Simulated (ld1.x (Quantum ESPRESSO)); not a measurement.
**neptunium (Np): one change to a TM semilocal potential, before and after**

neptunium, norm-conserving Troullier–Martins (semilocal form), made with ld1.x (Quantum ESPRESSO) 7.5 (LDA (PZ), scalar-relativistic). Core [Rn], reference 5f4 6d1 7s2 7p0. Waves: 7s (bound): rc 3.35 bohr; 7p (bound, empty): rc 3.30 bohr; 6d (bound): rc 2.95 bohr; 5f (bound): rc 1.70 bohr. Local part: the f channel. Core correction: none.

Change: wave 5f (bound): rc 1.70 bohr becomes 5f (bound): rc 1.40 bohr.

Cutoffs: the cutoffs (Ry, on a coarse ladder) from which the occupation-weighted sum of valence levels, in a spherical-Bessel basis at the reference potential, stays within 10 and 1 mRy of its value at 400 Ry; they do not see the model core or the augmentation charge, which bear on the density cutoff. Errors are all-electron minus pseudo energies relative to the spin-unpolarised reference configuration.

How do hardness, ghosts and transferability respond?

The potential gets harder (90 Ry and 110 Ry → 110 Ry and 140 Ry); the errors of the 9 common tests hardly move; neither file shows a bound ghost. A smaller radius makes the pseudo-wave follow the all-electron one further in, where it bends more sharply, so more plane waves are needed. A semilocal file is local in each channel, so a ghost entry of none says nothing of the separable form that plane-wave codes build from it.

```tsv
quantity	base	changed
cutoff, loose	90 Ry	110 Ry
cutoff, tight	110 Ry	140 Ry
loose cutoff by channel (10 mRy a level)	s 6 Ry, d 8 Ry, f 80 Ry	s 6 Ry, d 8 Ry, f 100 Ry
bound ghosts	none	none
error for 5f4 6d1 7s1 7p0, meV [ΔE 7.05 eV]	+11	+11
error for 5f4 6d1 7s0 7p0, meV [ΔE 19.60 eV]	+99	+99
error for 5f4 6d0 7s0 7p0, meV [ΔE 38.18 eV]	+425	+423
error for 5f4 6d0 7s2 7p0, meV [ΔE 5.57 eV]	+20	+20
error for 5f4 6d1 7s0 7p1, meV [ΔE 11.29 eV]	+99	+99
error for 5f3 6d1 7s2 7p0, meV [ΔE 9.76 eV]	-396	-410
error for 5f4 6d0 7s2 7p1, meV [ΔE 1.64 eV]	+40	+40
error for 5f4 6d1 7s2 7p0 (spin-polarised), meV [ΔE -2.26 eV]	+5847	+5853
error for 5f4 6d1 7s1 7p0 (spin-polarised), meV [ΔE 4.20 eV]	+6308	+6314
s: phases at 3.66 bohr within 0.05 rad from the reference energy up to (Ry; the scan ends near 5)	1.4	1.4
p: phases at 3.66 bohr within 0.05 rad from the reference energy up to (Ry; the scan ends near 5)	0.1	0.1
d: phases at 3.66 bohr within 0.05 rad from the reference energy up to (Ry; the scan ends near 5)	1.4	1.4
f: phases at 3.66 bohr within 0.05 rad from the reference energy up to (Ry; the scan ends near 5)	3.8	4.1
```

Of two timed runs behind this, the shorter took 2.6 s of wall time and the longer 2.7 s, on one thread (processor not recorded).
